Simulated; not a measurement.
The numbers below are computed, except where a source is named.
Species: a nucleus of charge 106.1 with 106 electrons. Configuration: [Rn] 5f14 6d4 7s2. Code: a radial shooting solver on a logarithmic mesh with Libxc functionals. Model: scalar-relativistic Kohn-Sham, LDA (Slater exchange, Perdew-Wang correlation), spin-unpolarised, spherical densities, point nucleus.

Unscreened Slater integrals over Kohn-Sham orbitals (eV).

| integral | value |
|---|---|
| F0(6d,6d) | 10.725 |
| F2(6d,6d) | 5.4659 |
| F4(6d,6d) | 3.5664 |
| F0(6d,7s) | 9.1886 |
| G2(6d,7s) | 3.6290 |
| F0(6d,5f) | 13.867 |
| F2(6d,5f) | 3.7486 |
| F4(6d,5f) | 1.8186 |
| G1(6d,5f) | 1.4877 |
| G3(6d,5f) | 1.2240 |
| G5(6d,5f) | 0.95408 |
| F0(6d,6p) | 12.990 |
| F2(6d,6p) | 5.8404 |
| G1(6d,6p) | 6.2304 |
| G3(6d,6p) | 3.8775 |
| F0(7s,7s) | 8.3537 |
| F0(7s,5f) | 10.718 |
| G3(7s,5f) | 0.44668 |
| F0(7s,6p) | 10.285 |
| G1(7s,6p) | 1.1052 |
| F0(5f,5f) | 28.687 |
| F2(5f,5f) | 14.427 |
| F4(5f,5f) | 9.5237 |
| F6(5f,5f) | 7.0373 |
| F0(5f,6p) | 20.901 |
| F2(5f,6p) | 8.6146 |
| G2(5f,6p) | 4.7303 |
| G4(5f,6p) | 3.6322 |
| F0(6p,6p) | 17.926 |
| F2(6p,6p) | 9.7940 |

Derived for the open shells (J is the average intra-shell exchange parameter used in DFT+U). 6d: Racah B = F2/49 - 5 F4/441 = 0.07111 eV, C = 35 F4/441 = 0.2830 eV, C/B = 3.98, F4/F2 = 0.652, J = (F2 + F4)/14 = 0.6452 eV.

Time and hardware: the calculation behind this needed 0.29 s of wall time on one thread (processor not recorded).
